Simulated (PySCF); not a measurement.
Compound: C7H12SSi.
Structure used (GFN2-xTB), in Å, numbered top down from 1:
```
atom  x, y, z in Å
C1     3.4766    0.2515    0.3000
S2     2.1499   -0.3179    1.3984
C3     0.6820   -0.0976    0.4454
C4     0.6212    0.3474   -0.8113
Si5   -1.0672    0.5165   -1.6061
C6    -2.1254   -0.0761   -0.1470
C7    -1.4864   -1.3639    0.3944
C8    -0.5472   -0.4663    1.2191
C9    -1.6192    0.6336    1.1178
H10    3.3066    1.2899    0.0302
H11    4.3964    0.1615    0.8693
H12    3.5214   -0.3797   -0.5828
H13    1.5185    0.6088   -1.3503
H14   -1.2235   -0.3674   -2.7668
H15   -1.3725    1.9096   -1.9508
H16   -3.2031   -0.0904   -0.3010
H17   -2.1600   -1.9329    1.0348
H18   -1.0137   -2.0365   -0.3204
H19   -0.2781   -0.8107    2.2195
H20   -2.3275    0.5810    1.9443
H21   -1.2578    1.6565    1.0173
```

Definitions: NICS(0) = −σiso at the ring centroid; NICS(1) = −σiso and NICS(1)zz = −σzz at ±1 Å along the ring normal z. Level: GIAO PBE0/pcSseg-1 (PySCF, non-relativistic, gas phase) on the GFN2-xTB geometry, one conformer.

Ring bond lengths (Å), with Mayer bond orders in brackets: C3–C4 1.335 (1.79), C4–Si5 1.874 (0.90), Si5–C6 1.897 (0.88), C6–C7 1.536 (0.97), C7–C8 1.539 (0.96), C8–C3 1.498 (0.96); C6–C7 1.536 (0.97), C7–C8 1.539 (0.96), C8–C9 1.539 (0.96), C9–C6 1.536 (0.97).

Q: What do the NICS probes read (ppm)?

A: 
| ring | type | NICS(0) | NICS(1), two faces | NICS(1)zz, two faces | rms pucker (Å) | centre to ring atoms, mean (Å) |
| --- | --- | --- | --- | --- | --- | --- |
| C3–C4–Si5–C6–C7–C8 | 6-membered ring with Si; formal bonds 1 double, 5 single | 0.9 | -4.1 / -1.4 | -0.4 / 2.2 | 0.33 | 1.51 |
| C6–C7–C8–C9 | 4-membered carbocycle; formal bonds all single | -1.2 | 0.8 / -1.0 | -1.7 / 1.7 | 0.16 | 1.08 |

Q: What can be read from them?

A: 
- C3–C4–Si5–C6–C7–C8: mean NICS(1)zz 0.9 ppm, near zero. Si5, C6, C7, C8 have four or more neighbours, and the NICS criterion for π rings isn't applied.
- C6–C7–C8–C9: mean NICS(1)zz 0.0 ppm, near zero. C6, C7, C8, C9 have four or more neighbours; no verdict on aromaticity is drawn. The two faces differ by 3.4 ppm, so no symmetry operation interchanges them.

Q: List the ring angles and the Hirshfeld charges of the ring atoms.

A: 
- C3–C4–Si5–C6–C7–C8: C3 122.1° (-0.001 e), C4 118.1° (-0.184 e), Si5 98.5° (+0.327 e), C6 107.5° (-0.115 e), C7 87.4° (-0.069 e), C8 111.6° (-0.033 e); sum 645.1° against 720° for a flat convex ring.
- C6–C7–C8–C9: C6 87.7° (-0.115 e), C7 87.4° (-0.069 e), C8 87.5° (-0.033 e), C9 87.3° (-0.069 e); sum 349.9° against 360° for a flat convex ring.

Q: What are the shieldings of the ring atoms and their hydrogens in the same run (means over atoms taken as equivalent)?

A: 
```tsv
atoms	environment	σ isotropic (ppm)
C3	fully substituted alkene carbon	7.0
C4	alkene CH carbon	86.7
Si5	SiH2 silicon	393.8
C6	sp3 carbon bound to silicon	170.4
C7 (×2)	four-membered-ring carbon	150.3
C8	sp3 carbon at a ring junction	144.2
H13	vinylic hydrogen	26.92
H14 (×2)	Si–H hydrogen	27.09
H16	methine hydrogen	29.92
H17 (×2)	methylene hydrogen	29.07
H18 (×2)	methylene hydrogen	29.90
H19	methine hydrogen	29.37
```

Hardware: one thread, Arm Neoverse N1 (aarch64) (shared host). Cost: 85 s of wall time, 1.1 GiB resident at most. This is the whole shielding run at PBE0/pcSseg-1, SCF included.
